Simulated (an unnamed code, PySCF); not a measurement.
Constitutional and geometric isomers with formula C2H7NO. All species are isolated molecules in the gas phase. One relaxed conformer stands for each flexible species; it need not be the lowest. Strings in code marks are SMILES.

Quantity: vertical ionisation energy (energy after one electron is removed minus that of the parent at the parent's geometry), in eV.

Level 1: frozen-core CCSD(T)/cc-pVTZ // B3LYP-D3(BJ)/def2-TZVP (unnamed code)
Level 2: PBE-D3(BJ)/def2-TZVP // B3LYP-D3(BJ)/def2-TZVP (PySCF)
Level 3: PBE/6-31G* // B3LYP-D3(BJ)/def2-TZVP (PySCF)
Level 4: minus the HOMO energy of HF/3-21G // B3LYP-D3(BJ)/def2-TZVP (PySCF)

```csv
species,level 2,level 3,level 4
"`CNCO` (C–N–C–O torsion 171°, N–C–O–H torsion -49°)",8.87,8.63,10.10
```

Task: What does level 1 give for each?

Result: 
- `CNCO` (C–N–C–O torsion 171°, N–C–O–H torsion -49°): 9.24
